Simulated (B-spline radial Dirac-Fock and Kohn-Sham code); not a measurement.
The K-LL Auger spectrum of Bk²⁺

System: Bk²⁺, configuration [Rn] 5f9.

Input of the calculation (task.json; shells as n, l, electrons):

```json
{"items": [{
  "Z": 97,
  "q": 2,
  "cfg": [[1, 0, 2], [2, 0, 2], [2, 1, 6], [3, 0, 2], [3, 1, 6], [3, 2, 10], [4, 0, 2], [4, 1, 6], [4, 2, 10], [4, 3, 14], [5, 0, 2], [5, 1, 6], [5, 2, 10], [5, 3, 9], [6, 0, 2], [6, 1, 6]],
  "A": 247,
  "rrms": 5.8153,
  "do": ["binding", "quiet", "double"]
}]}
```

Run with: `python xray_run.py task.json out`

These are calculated numbers from an atomic code on a B-spline grid; the model is multi-electron Dirac-Fock with separately optimised hole states, Breit and Lamb-shift corrections added in first order. The two-hole levels come from diagonalising the Coulomb interaction among the jj configurations; intensities are independent-particle Coulomb rates. Kinetic energies are from the vacuum level. The model has no electron correlation. Open outer shells are spectators and are not coupled to the holes. The rates lack the Breit term, which in heavy atoms raises K-L1L1 and K-L1L2. Labels follow the leading weight; the literature often keeps the label of the LS limit.

```
kinetic energy (eV)  J  leading jj holes (weight)  leading LS term (weight)  intensity (%)
            80641.0  0                L1L1 (1.00)                ¹S0 (1.00)           17.1
            81536.5  1                L1L2 (1.00)                ³P1 (0.65)           25.0
            81594.4  0                L1L2 (1.00)                ³P0 (1.00)            4.8
            82320.5  0                L2L2 (1.00)                ³P0 (0.66)            2.3
            86462.3  1                L1L3 (1.00)                ¹P1 (0.65)           10.1
            86580.2  2                L1L3 (1.00)                ³P2 (1.00)            3.2
            87350.2  2                L2L3 (1.00)                ¹D2 (0.67)           28.9
            87384.0  1                L2L3 (1.00)                ³P1 (1.00)            0.2
            92272.7  0                L3L3 (1.00)                ¹S0 (0.66)            0.7
            92342.8  2                L3L3 (1.00)                ³P2 (0.67)            7.7
```

The strongest line, by its leading LS label ¹D2, lies at 87350.2 eV. The mean weight of the leading component is 1.00 in jj and 0.80 in LS coupling, so jj labels describe these levels better.
